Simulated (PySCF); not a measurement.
HS$_{2}$, charge -1, singlet, at a GFN2-xTB geometry (a state made from the parent by changing its charge).

The PySCF input:
```python
from pyscf import gto, scf, dft

mol = gto.Mole()
mol.atom = '''
    S     0.948766   -0.464055   -0.020366
    S    -0.842986    0.498437    0.018662
    H    -1.692474   -0.550123    0.027260
'''
mol.basis = 'cc-pvtz'
mol.charge = -1
mol.spin = 0
mol.verbose = 5
mol.build()

mf = dft.RKS(mol)
mf.xc = 'm062x'
mf = mf.density_fit(auxbasis='def2-universal-jkfit')
mf.kernel()
```

**Question.** What Mulliken (on the basis functions themselves) charges in atom order does DF-M062X/cc-pVTZ (PySCF) give?

**Answer.** S1 -0.74, S2 -0.31, H3 0.05

**Question.** Predict the total energy from DF-M062X/cc-pVTZ.

**Answer.** -797.0219 Eh

**Question.** Predict the nuclear repulsion energy from DF-M062X/cc-pVTZ.

**Answer.** 76.0707 Eh

**Question.** What is the computed HOMO-LUMO gap (DF-M062X/cc-pVTZ)?

**Answer.** 6.79 eV. The anion's LUMO lies above zero, so it is unbound, and its energy and the gap depend strongly on the basis, which has no diffuse functions here.

**Question.** Estimate the HOMO energy that DF-M062X/cc-pVTZ returns for this input.

**Answer.** -0.40 eV

**Question.** Predict the number of basis functions from DF-M062X/cc-pVTZ.

**Answer.** 82
